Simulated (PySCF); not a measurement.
C$_{5}$H$_{5}$Ga (SMILES [Ga+].c1cc[cH-]c1), singlet, at a GFN2-xTB geometry (such geometries of metal compounds can be far from the true shape). Base run: MN15/3-21G (PySCF).

Here is a job for PySCF.
```python
from pyscf import gto, scf, dft

mol = gto.Mole()
mol.atom = '''
    Ga    0.82046811    0.07834816   -0.84393474
    C    -0.22664510   -1.09131291    1.11797043
    C    -1.23694331   -0.96981387    0.14704436
    C    -1.52780411    0.39740014   -0.00880099
    C    -0.69726776    1.12088583    0.86580735
    C     0.10689274    0.20081057    1.56219039
    H     0.14049946   -2.01641121    1.53457804
    H    -1.77666302   -1.78585216   -0.30787105
    H    -2.32860640    0.80860100   -0.60360638
    H    -0.75256370    2.18150219    1.05606823
    H     0.77342765    0.43554862    2.37753887
'''
mol.basis = '3-21g'
mol.verbose = 4
mol.build()

mf = dft.RKS(mol)
mf.xc = 'mn15'
mf.kernel()
mf.analyze()
```

Each row names what was changed in the base input (with any setting that the change needs).

| change | ΔE vs base (µEh) | grid points | electrons on the grid | outcome |
|---|---|---|---|---|
| base | 0.0 | 140536 | 66.00000 | converged |
| grids.radi_method = delley | -3.1 | 147272 | 66.00000 | converged |
| grids.atom_grid = (50, 194) | 3975 | 72152 | 66.00008 | converged |
| grids.becke_scheme = stratmann | 2.2 | 140536 | 66.00000 | converged |
| grids.level = 4 | -12.0 | 251960 | 66.00000 | converged |
| grids.level = 2 | 4.4 | 96192 | 65.99999 | converged |
| grids.atom_grid = (150, 974) | -11.6 | 878104 | 66.00000 | converged |
| grids.prune = dft.gen_grid.sg1_prune | - | - | - | input refused |
| grids.level = 7 | -10.8 | 771768 | 66.00000 | converged |
| grids.prune = dft.gen_grid.treutler_prune | 5.5 | 123952 | 65.99999 | converged |
| grids.prune = off | -0.1 | 227816 | 66.00000 | converged |

- grids.prune = dft.gen_grid.sg1_prune: ended with `IndexError: index 31 is out of bounds for axis 0 with size 19`
